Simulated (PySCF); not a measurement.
**Astatine: a sound run and one with changed settings**

Sound run: At [Xe] 4f14 5d10 6s2 6p5, At+ [Xe] 4f14 5d10 6s2 6p4. All numbers are calculated (PySCF 2.14, scalar relativity through the core potential, in def2-SVP with the def2 core potential (60 electrons) (4s4p2d, 26 functions)). The sound run starts from symmetry-adapted Hartree-Fock orbitals and uses a fine grid where one is needed.

A second run was set up differently.

| species | method | sound run (hartree) | changed run (hartree) | converged |
| --- | --- | --- | --- | --- |
| At | UHF | -261.35338 | -261.32416 | no |
| At | BP86 | -262.62509 | -262.10090 | no |
| At | MN15 | -261.91742 | -261.69194 | no |
| At+ | UHF | -261.02171 | -261.01382 | no |
| At+ | BP86 | -262.25275 | -262.04695 | no |
| At+ | MN15 | -261.55395 | -261.47146 | no |

(1) What was changed?
A. too few SCF iterations
B. minimal basis
C. radial grid too coarse
D. a valence shell is frozen

## Answers

(1) A. It used initial guess minao, at most 2 SCF cycles. The SCF was stopped early; the energies are upper bounds that still move, and correlated levels were skipped or rest on poor orbitals.

Run times: 14 of the runs behind this (PySCF; 6 unconverged or failed) lasted 0.07 to 0.87 s of wall time each (median 0.2 s), on one thread of Arm Neoverse V1. The hosts were shared with other jobs. Work shared with other runs, such as the integrals, isn't counted.
